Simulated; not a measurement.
Species: Db VII. Configuration: [Rn] 5f13 (the NIST ground configuration). Calculated with a radial shooting solver on a logarithmic mesh with Libxc functionals: Dirac Kohn-Sham, PBEsol, spin-unpolarised, spherical densities, finite nucleus; open shells fill j = l - 1/2 first; Fermi nuclear charge, rms radius 5.96 fm (estimated from 0.836 A^(1/3) + 0.57 fm).

Radial electron density D(r) = 4 pi r^2 rho(r):

r (bohr),D(r) (e/bohr)
0.002346,112.2
0.002709,125.2
0.003129,138.2
0.003613,150.4
0.004173,161.3
0.004858,170.5
0.00561,176.3
0.006479,178.8
0.007483,177.7
0.008642,173.3
0.009981,166.7
0.01153,159.6
0.01331,154.1
0.01537,152.8
0.01775,157.2
0.0205,167.8
0.02387,183.6
0.02757,198.6
0.03184,208.3
0.03677,208.6
0.04246,199.0
0.04904,184.3
0.05664,173.5
0.06541,174.3
0.07554,187.6
0.08724,204.4
0.1016,209.7
0.1173,194.3
0.1355,166.3
0.1564,144.4
0.1807,142.3
0.2086,154.5
0.241,160.2
0.2783,143.7
0.3214,110.0
0.3712,78.48
0.4286,62.87
0.499,60.68
0.5763,60.12
0.6656,54.06
0.7686,43.89
0.8877,33.63
1.025,25.12
1.184,18.08
1.367,11.98
1.579,6.966
1.824,3.415
2.123,1.290
2.452,0.4040
2.832,0.09668
3.27,0.01682
3.777,0.002018
4.362,0.0001581

D(r) has 5 maxima, at r = 0.00664, 0.0342, 0.0984, 0.235, 0.532 bohr, and minima at 0.0149, 0.0604, 0.171, 0.479 bohr, inside which lie 2.17, 10.69, 30.41, 64.00 electrons.

The run behind this took 0.18 s of wall time on one thread (processor not recorded).
